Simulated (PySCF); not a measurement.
## Electronic structure of Np²⁺ (neptunium, charge +2) at the PBE0 level

Configuration: [Rn] 5f4 7s1, one real determinant (an excited configuration). Computed with PySCF 2.14 in cc-pVDZ-X2C (9s8p6d4f1g, 100 functions), with scalar relativity by spin-free X2C-1e.

```json
{"Total energy": "-28770.60 hartree", "One-electron energy": "-38979.21 hartree", "Hartree (Coulomb) energy": "10704.00 hartree", "Exchange-correlation energy": "-495.39 hartree", "⟨S²⟩": "8.7508", "⟨L²⟩": "34.029", "Sum of ⟨r⟩": "50.79 bohr", "Sum of ⟨r²⟩": "66.70 bohr²", "Traceless quadrupole moment −½Σ⟨3z² − r²⟩ along its main axis": "0.599 e·bohr²", "Langevin diamagnetic susceptibility": "-52.8 ×10⁻⁶ cm³/mol", "Time after the integrals": "roughly 10 core-seconds"}
```

| shell | electrons | mean orbital energy (eV) | spread (eV) | rms radius, mean of both spins (bohr) |
| --- | --- | --- | --- | --- |
| 1s α | 1 | -118670.0 | 0 | 0.0150 |
| 1s β | 1 | -118670.0 | 0 | 0.0150 |
| 2s α | 1 | -22332.4 | 0 | 0.0609 |
| 2s β | 1 | -22332.4 | 0 | 0.0609 |
| 2p α | 3 | -18661.4 | 0.016 | 0.0575 |
| 2p β | 3 | -18661.3 | 0.018 | 0.0575 |
| 3s α | 1 | -5694.6 | 0 | 0.155 |
| 3s β | 1 | -5694.2 | 0 | 0.155 |
| 3p α | 3 | -4669.3 | 0.062 | 0.160 |
| 3p β | 3 | -4668.8 | 0.088 | 0.160 |
| 3d α | 5 | -3721.4 | 0.048 | 0.147 |
| 3d β | 5 | -3721.0 | 0.112 | 0.147 |
| 4s α | 1 | -1484.7 | 0 | 0.334 |
| 4s β | 1 | -1484.3 | 0 | 0.334 |
| 4p α | 3 | -1146.0 | 0.130 | 0.360 |
| 4p β | 3 | -1145.7 | 0.142 | 0.360 |
| 4d α | 5 | -788.34 | 0.156 | 0.377 |
| 4d β | 5 | -788.02 | 0.204 | 0.377 |
| 4f α | 7 | -420.46 | 0.551 | 0.376 |
| 4f β | 7 | -419.88 | 0.285 | 0.376 |
| 5s α | 1 | -348.44 | 0 | 0.693 |
| 5s β | 1 | -346.80 | 0 | 0.693 |
| 5p α | 3 | -242.04 | 0.197 | 0.777 |
| 5p β | 3 | -239.85 | 0.308 | 0.777 |
| 5d α | 5 | -124.82 | 0.232 | 0.920 |
| 5d β | 5 | -121.72 | 0.557 | 0.920 |
| 6s α | 1 | -68.697 | 0 | 1.53 |
| 6s β | 1 | -66.105 | 0 | 1.53 |
| 6p α | 3 | -41.782 | 0.144 | 1.86 |
| 6p β | 3 | -39.698 | 0.287 | 1.86 |
| 5f α | 4 | -22.296 | 0.548 | 1.48 |
| 7s α | 1 | -16.796 | 0 | 3.83 |

⟨L²⟩ = 34.03 against 42 for a pure I term, so this real determinant mixes terms. Spin-orbit coupling, absent here, splits the open shell strongly.

Densities and radii are taken from the X2C orbitals without a picture-change correction, which distorts them close to the nucleus.
